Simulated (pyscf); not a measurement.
•HC=CH–C≡CH → [HC≡C–C=CH₂]•, a hydrogen shift (doublet surface; C–H broken, C–H formed). Structures and frequencies: ωB97X-D3(BJ)/def2-SVP in PySCF. MP2 and CC: frozen core, UHF for open shells. ΔMP2 is the change of the MP2 total energy from the triple- to the quadruple-zeta basis. Energies in kJ/mol from the reactant's lowest minimum found.

Small-basis levels: PySCF, no dispersion term, spherical d functions. AM1 to PM7: differences of heats of formation from MOPAC. GFN2-xTB: tblite. Open shells are spin-unrestricted. 

```csv
level,barrier,reaction energy
BP86/6-31G*,170.9,-77.4
B3LYP/STO-3G,270.2,-60.3
B3LYP/3-21G,214.8,-66.5
B3LYP/LANL2DZ,206.5,-65.6
B3LYP/6-31G*,193.6,-69.2
B3LYP/6-311+G**,182.8,-65.4
GFN2-xTB,?,-64.9
PM6,199.1,-67.3
PM7,202.3,-71.6
CCSD(T)/def2-TZVPP + ΔMP2(QZVPP),?,-39.8
```

Question: Fill in the missing entries.

Answer: 
- GFN2-xTB, barrier: 195.5
- CCSD(T)/def2-TZVPP + ΔMP2(QZVPP), barrier: 192.2

Against the last row the barrier runs from -21.2 (BP86/6-31G*) to +78.0 kJ/mol (B3LYP/STO-3G). CCSD(T)/def2-TZVPP + ΔMP2(QZVPP) has limits of its own. •HC=CH–C≡CH lies 52.5 kJ/mol over •HC=C=C=CH₂, which is the product written in its other resonance form (electronic energy, ωB97M-D3(BJ)). One saddle was located; it need not be the lowest between these sides. The CCSD(T) − MP2 part came from the unnamed code, without density fitting, on the same reference. An open-shell T1 diagnostic exceeds 0.045. A UHF reference is spin-contaminated (<S²> up to 1.43), which harms MP2 most.
